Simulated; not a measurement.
`C[SiH2]C(O)O` → `CC(O)O` + `[SiH2]`  (silylene formation by 1,1-elimination)

Calculated with an electronic-structure code (gas phase, PBE0-D4/def2-TZVP geometries, no zero-point term in ΔE). CCSD(T)/CBS adds triple-zeta CCSD(T) − MP2 to the extrapolated MP2 energy (def2 sets, frozen cores). This one scheme is used for every species. DFT in def2-TZVPP. B3LYP here is the variant with VWN-RPA as its local correlation; programs differ in this. Each species was taken in one conformer, which may not be the lowest.

```tsv
level	ΔE (eV)	difference from CCSD(T)/CBS
PBE-D4	2.47	0.11
r2SCAN-D4	2.60	0.24
B3LYP-D4	2.35	-0.01
ωB97M-V	2.35	-0.01
r2SCAN	2.57	0.21
HF/def2-TZVPP	2.05	-0.31
MP2/def2-TZVPP	2.48	0.12
MP2/def2-QZVPP	2.54	0.18
SCS-MP2/def2-QZVPP	2.40	0.04
MP2/CBS(def2)	2.57	0.21
CCSD(T)/CBS	2.36	0
```

Largest T1 diagnostic among the species: 0.014.

In def2-TZVPP, CCSD(T) changes the Hartree–Fock value by +0.22 eV (the triples alone add +0.06 eV) and MP2 changes it by +0.43 eV. From PBE to PBE0 (25 % exact exchange), in def2-TZVPP and without D4, ΔE moves by +0.04 eV. The D4 term adds +0.14 eV with B3LYP and +0.08 eV with PBE0; it sums over pairs of atoms, weighted by their polarisabilities, and B3LYP, whose exchange is more repulsive, gets the larger term.

CCSD(T)/CBS has its own doubt, a few kJ/mol and more with outer-core shells, so smaller differences from it don't rank the levels.

Wall-clock times of runs on species here (3 to 13 atoms): PBE-D4/def2-TZVPP single point (3 runs), 0.3 to 2.8 s each; CCSD(T)/def2-TZVPP single point (3 runs), 0.35 s to 2 min each. They ran on 2 to 4 threads of Arm Neoverse V1 or Intel Xeon Platinum 8488C (where recorded). Some hosts were shared with other jobs. The program was a development build.
